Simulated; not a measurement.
Removal energies from the copernicium ion Cn23+, [Hg] 5f(5/2: 6, 7/2: 3), by Delta-SCF beside the eigenvalue of the level emptied. Calculated with a radial shooting solver on a logarithmic mesh with Libxc functionals: Dirac Kohn-Sham, PBE, spin-unpolarised, spherical densities, finite nucleus; Fermi nuclear charge, rms radius of each element as measured or else 0.836 A^(1/3) + 0.57 fm. Sub-shells are occupied by j as written (lower j first in brackets).

removed from                                  final configuration  Delta-SCF (eV)  -eigenvalue (eV)
5f7/2                                     [Hg] 5f(5/2: 6, 7/2: 2)          583.68            566.57
5f5/2                                     [Hg] 5f(5/2: 5, 7/2: 3)          591.91            574.59
6s1/2                       [Xe] 4f14 5d10 5f(5/2: 6, 7/2: 3) 6s1          615.18            601.62
5d5/2         [Xe] 4f14 5d(3/2: 4, 5/2: 5) 5f(5/2: 6, 7/2: 3) 6s2          785.31            766.89

Cost: 5 timed runs behind this took 0.14 to 0.15 s of wall time each (median 0.14 s), on one thread (processor not recorded).
